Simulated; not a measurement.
All-electron atom: the fermium ion Fm2+ in [Rn] 5f10 6d1 7p1 (not the ground configuration).

All-electron calculation, Dirac Kohn-Sham, PBE, spin-unpolarised, spherical densities, finite nucleus; open shells are shared between the two j in proportion to 2j + 1; Fermi nuclear charge, rms radius 5.89 fm (estimated from 0.836 A^(1/3) + 0.57 fm). Program: a radial shooting solver on a logarithmic mesh with Libxc functionals.

Energy parts (hartree):
total: -34879.5694
kinetic: 44890.2971
electron-nucleus: -91965.7069
Hartree: 12755.5386
exchange-correlation: -559.6982

Orbitals (lengths in bohr, moments of r in powers of bohr; r(max) is where P^2 peaks):
orbital      occ.  eigenvalue (hartree)    r(max)      <r>
1s1/2           2             -5224.497  0.006922  0.01201
2s1/2           2             -1008.955   0.04254  0.04948
2p1/2           2             -977.3478   0.02952  0.03950
2p3/2           4             -762.5107   0.03955  0.05089
3s1/2           2             -262.0531    0.1207   0.1294
3p1/2           2             -247.2412    0.1110   0.1208
3p3/2           4             -196.6698    0.1307   0.1412
3d3/2           4             -173.3148   0.09984   0.1211
3d5/2           6             -163.5975    0.1049   0.1270
4s1/2           2             -70.63195    0.2676   0.2792
4p1/2           2             -63.71018    0.2626   0.2760
4p3/2           4             -49.98109    0.2998   0.3147
4d3/2           4             -39.04033    0.2864   0.3084
4d5/2           6             -36.60255    0.2967   0.3195
4f5/2           6             -22.18788    0.2476   0.3022
4f7/2           8             -21.51070    0.2520   0.3075
5s1/2           2             -17.02246    0.5443   0.5673
5p1/2           2             -14.15466    0.5550   0.5838
5p3/2           4             -10.59218    0.6288   0.6646
5d3/2           4              -6.38222    0.6650   0.7250
5d5/2           6              -5.85191    0.6879   0.7522
6s1/2           2              -3.13747     1.132    1.231
6p1/2           2              -2.25437     1.219    1.355
6p3/2           4              -1.65392     1.421    1.596
5f5/2     4.28571              -1.21986    0.8071    1.022
5f7/2     5.71429              -1.13967    0.8232    1.050
6d3/2         0.4              -0.69908     1.850    2.251
6d5/2         0.6              -0.65564     1.943    2.367
7p1/2    0.333333              -0.52716     3.174    3.535
7p3/2    0.666667              -0.44923     3.690    4.046

The highest occupied level is 7p3/2 at -12.224 eV. The density falls to 0.001 e/bohr^3 at r = 4.61 bohr. Summed over all electrons, <r^2> = 68.40 bohr^2, which gives a Langevin (diamagnetic) susceptibility term of -54.2 x 10^-6 cm^3/mol.

The calculation behind this needed 0.36 s on one thread (processor not recorded).
